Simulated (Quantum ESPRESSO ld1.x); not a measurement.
ld1.x (Quantum ESPRESSO 7.5) input

```
 &input
    atom='Cf',
    iswitch=1,
    rel=1,
    dft='REVPBE',
    config='[He] 2s2 2p2',
    verbosity='high',
    prefix='ld1',
    max_out_wfc=37,
    file_charge='ld1.rho',
 /
```

Command: `OMP_NUM_THREADS=1 ld1.x < ld1.in > ld1.out`

Output:

```
     Program LD1 v.7.5 starts

     --------------------------- All-electron run ----------------------------

     scalar relativistic calculation

     atomic number is 98.00
     dft =REVPBE   lsd =0 sic =0 latt =0  beta=0.20 tr2=1.0E-14
     Exchange-correlation= REVPBE
                           (   1   4   4   4   0   0   0)
     mesh =2149 r(mesh) =  99.38811 a.u. xmin = -8.00 dx = 0.00800
     1 Ry =  13.60569312 eV, c = 137.03599908

     n l     nl                  e(Ry)          e(Ha)          e(eV)
     1 0     1S 1( 2.00)  -10889.518252210   -5444.759126105-148159.4435968
     2 0     2S 1( 2.00)   -2719.581400979   -1359.790700489 -37001.7899647
     2 1     2P 1( 2.00)   -2360.788413801   -1180.394206900 -32120.1626865

     final scf error:  8.3E-15 reached in  38 iterations

     Etot =  -32892.808670 Ry,  -16446.404335 Ha, -447529.460712 eV

     Ekin =   44777.902434 Ry,   22388.951217 Ha,  609234.399214 eV
     Encl =  -78426.339073 Ry,  -39213.169536 Ha,-1067044.702186 eV
     Eh   =    1025.359895 Ry,     512.679948 Ha,   13950.732074 eV
     Exc  =    -269.731926 Ry,    -134.865963 Ha,   -3669.889814 eV

     normalization and overlap integrals

     s(1S/1S) =  1.000000  <r> =   0.0123  <r2> =    0.0002  r(max) =   0.0072
     s(1S/2S) = -0.065366
     s(2S/2S) =  1.000000  <r> =   0.0506  <r2> =    0.0030  r(max) =   0.0431
     s(2P/2P) =  1.000000  <r> =   0.0476  <r2> =    0.0028  r(max) =   0.0370

     ------------------------ End of All-electron run ------------------------
```

Run on one thread of a shared host, so times are rough (Intel(R) Xeon(R) Processor @ 2.60GHz): 0.61 s of CPU time, 0.64 s wall, 38 iterations on 2149 mesh points.
